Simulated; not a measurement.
I III, 51 electrons, occupied as [Kr] 4d10 5s2 5p2 6s1 (not the ground configuration). Method: scalar-relativistic Kohn-Sham, BLYP, spin-polarised, spherical densities, point nucleus; open shells are filled with parallel spins first (spin-orbit coupling, left out, can overturn this in heavy ions); computed with a radial shooting solver on a logarithmic mesh with Libxc functionals.

Unscreened Slater integrals over Kohn-Sham orbitals (cm^-1). They are taken over the spin-up orbitals.

integral    value
F0(6s,6s)   47450
F0(6s,5p)   57345
G1(6s,5p)  5861.9
F0(6s,5s)   58669
G0(6s,5s)  3368.6
F0(6s,4d)   62756
G2(6s,4d)  2540.2
F0(5p,5p)   92151
F2(5p,5p)   50028
F0(5p,5s)   98597
G1(5p,5s)   65904
F0(5p,4d)  114650
F2(5p,4d)   32948
G1(5p,4d)   10480
G3(5p,4d)  9781.6
F0(5s,5s)  107130
F0(5s,4d)  130340
G2(5s,4d)   16518
F0(4d,4d)  215680
F2(4d,4d)  109140
F4(4d,4d)   72402

Derived for the open shells (J is the average intra-shell exchange parameter used in DFT+U). 5p: J = F2/5 = 10010 cm^-1.

Time and hardware: the calculation behind this took 0.25 s of wall time on one thread (processor not recorded).
